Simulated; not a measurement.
Born–Oppenheimer molecular dynamics of BrH₂OSi (5 atoms, charge 0, multiplicity 2). It starts at the highest image of a converged band, a first-order saddle point between two minima.

Theory: UKS B3LYP-D4/def2-SVP.

* ensemble: NVE (velocity Verlet)
* time step: 0.5 fs
* steps asked: 200
* starting velocities drawn for: 100 K
* seed: 4050

Frames 5 fs apart, positions in Å, forces in eV/Å.

Velocities at 40.0 fs (Å/ps):

```
O 7.12 0.86 -1.14
Si 0.89 1.26 -1.87
Br -0.57 -0.33 0.80
H -71.37 22.31 6.32
H -21.67 -45.23 0.70
```

```xyz
5
Properties=species:S:1:pos:R:3:forces:R:3 time_fs=40.0 energy_less_start_eV=-0.444 T=1244
O -1.400 -0.292 0.517 0.78 -0.20 -1.19
Si 0.103 0.129 -0.119 -0.97 -0.10 0.54
Br 1.755 -1.379 0.077 -0.26 0.23 -0.06
H 0.323 0.834 -1.468 -0.35 -0.41 0.79
H -0.113 0.985 1.119 0.79 0.48 -0.08
5
Properties=species:S:1:pos:R:3:forces:R:3 time_fs=45.0 energy_less_start_eV=-0.322 T=930
O -1.361 -0.290 0.503 -0.26 -0.66 -0.61
Si 0.103 0.133 -0.127 -0.96 -0.63 0.80
Br 1.751 -1.380 0.081 -0.20 0.42 -0.36
H -0.036 0.904 -1.375 0.54 -0.05 -0.27
H -0.123 0.854 1.159 0.87 0.91 0.43
5
Properties=species:S:1:pos:R:3:forces:R:3 time_fs=50.0 energy_less_start_eV=-0.256 T=760
O -1.326 -0.298 0.481 -1.41 -0.97 0.31
Si 0.096 0.134 -0.127 -0.05 0.62 1.43
Br 1.748 -1.380 0.083 -0.15 0.43 -0.55
H -0.275 0.950 -1.319 0.99 -0.15 -0.31
H 0.070 0.912 1.258 0.62 0.06 -0.88
5
Properties=species:S:1:pos:R:3:forces:R:3 time_fs=55.0 energy_less_start_eV=-0.403 T=1139
O -1.312 -0.320 0.463 -2.22 -0.98 0.83
Si 0.088 0.140 -0.116 1.59 1.32 0.77
Br 1.743 -1.379 0.084 -0.15 0.24 -0.63
H -0.288 0.959 -1.332 0.87 -0.40 -0.02
H 0.403 1.000 1.175 -0.09 -0.18 -0.95
5
Properties=species:S:1:pos:R:3:forces:R:3 time_fs=60.0 energy_less_start_eV=-0.618 T=1693
O -1.329 -0.357 0.456 -1.49 -0.37 0.44
Si 0.094 0.155 -0.099 1.97 0.24 0.30
Br 1.739 -1.377 0.084 -0.14 -0.12 -0.54
H -0.108 0.883 -1.366 0.05 -0.20 -0.41
H 0.722 1.065 0.893 -0.40 0.45 0.20
5
Properties=species:S:1:pos:R:3:forces:R:3 time_fs=65.0 energy_less_start_eV=-0.523 T=1447
O -1.367 -0.398 0.455 0.39 0.48 -0.27
Si 0.115 0.173 -0.078 1.34 0.21 -0.03
Br 1.733 -1.375 0.081 -0.18 -0.41 -0.18
H 0.087 0.745 -1.474 -0.62 -0.42 0.13
H 0.941 1.215 0.631 -0.92 0.14 0.35
5
Properties=species:S:1:pos:R:3:forces:R:3 time_fs=70.0 energy_less_start_eV=-0.401 T=1133
O -1.400 -0.433 0.451 1.71 1.09 -0.49
Si 0.148 0.194 -0.059 0.16 -0.08 -0.70
Br 1.728 -1.375 0.078 -0.03 -0.36 0.21
H 0.144 0.517 -1.556 -0.75 -0.26 0.56
H 0.948 1.396 0.457 -1.09 -0.39 0.44
5
Properties=species:S:1:pos:R:3:forces:R:3 time_fs=75.0 energy_less_start_eV=-0.474 T=1321
O -1.409 -0.452 0.440 2.20 1.33 -0.39
Si 0.181 0.212 -0.044 -1.86 -1.62 -0.68
Br 1.722 -1.375 0.076 0.35 -0.17 0.48
H 0.030 0.234 -1.528 -0.45 0.29 0.01
H 0.718 1.509 0.390 -0.24 0.16 0.59
5
Properties=species:S:1:pos:R:3:forces:R:3 time_fs=80.0 energy_less_start_eV=-0.395 T=1117
O -1.385 -0.451 0.423 2.05 1.13 -0.11
Si 0.199 0.218 -0.036 -3.14 -1.34 -0.48
Br 1.718 -1.376 0.075 0.67 0.07 0.52
H -0.185 0.018 -1.480 0.14 0.68 0.04
H 0.419 1.627 0.445 0.28 -0.54 0.03
5
Properties=species:S:1:pos:R:3:forces:R:3 time_fs=85.0 energy_less_start_eV=-0.271 T=798
O -1.331 -0.433 0.405 0.96 0.48 0.30
Si 0.191 0.212 -0.031 -3.12 -0.84 -0.36
Br 1.715 -1.377 0.076 0.75 0.25 0.38
H -0.370 -0.043 -1.428 0.56 0.73 -0.07
H 0.191 1.633 0.516 0.84 -0.62 -0.25
5
Properties=species:S:1:pos:R:3:forces:R:3 time_fs=90.0 energy_less_start_eV=-0.301 T=875
O -1.265 -0.409 0.392 -1.80 -0.81 0.98
Si 0.158 0.199 -0.031 -0.30 -0.78 -0.82
Br 1.714 -1.377 0.077 0.60 0.38 0.19
H -0.432 0.065 -1.404 0.47 0.47 -0.57
H 0.157 1.526 0.545 1.03 0.74 0.22
5
Properties=species:S:1:pos:R:3:forces:R:3 time_fs=95.0 energy_less_start_eV=-0.393 T=1112
O -1.227 -0.397 0.393 -4.66 -1.84 1.58
Si 0.123 0.181 -0.037 3.41 1.74 -1.51
Br 1.716 -1.376 0.080 0.35 0.34 0.02
H -0.378 0.287 -1.487 0.41 0.16 0.14
H 0.356 1.530 0.603 0.49 -0.40 -0.23
```

Of the whole run (100 fs, mean temperature of the second half 1175 K): The conserved energy stayed within 0.12 meV per atom of its start (net change -0.051 meV per atom), so the integration is sound. The system heated up, since it started high on the potential surface and ran downhill. A run of 0.1 ps of so small a system gives no equilibrium averages.

Run time: 9.1 min on 2 threads of Arm Neoverse V1, with other jobs on the host, peak memory 0.23 GiB.
